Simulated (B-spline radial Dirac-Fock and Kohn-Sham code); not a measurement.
# Internal conversion coefficients of Pa at 1470 keV

Z = 91 (protactinium), transition energy 1470 keV. The computed values come from a radial B-spline solver: a Dirac-Hartree-Slater potential of the neutral atom with a Latter tail (no hole, which puts coefficients of high multipoles low close above an edge), finite nucleus with surface currents. Subshells that would emit electrons below 1 keV are left out, and so is internal pair formation.

```tsv
subshell	electron energy (keV)	E1	E3	E4	M2	M3
K	1357.40	0.00154	0.00836	0.0149	0.0242	0.0397
L1	1448.89	0.000223	0.00148	0.00295	0.00428	0.00761
L2	1449.69	1.95e-05	0.000630	0.00180	0.000586	0.00135
L3	1453.27	9.34e-06	6.13e-05	0.000145	3.58e-05	0.000178
M1	1464.63	5.18e-05	0.000356	0.000726	0.00103	0.00185
M2	1465.00	5.15e-06	0.000171	0.000494	0.000158	0.000367
M3	1465.83	2.58e-06	1.74e-05	4.16e-05	1.02e-05	5.22e-05
M4	1466.39	1.45e-08	1.83e-07	9.34e-07	1.14e-07	7.88e-07
M5	1466.56	3.11e-08	1.03e-07	2.55e-07	4.38e-08	8.90e-08
total		0.00187	0.0113	0.0215	0.0307	0.0519
```

Task: For a pure E3 transition, what fraction of decays emits a photon?

Result: 1/(1 + α) = 0.989 with the total α = 0.0113; the total includes the outer subshells that are not listed, and pair formation is not counted.
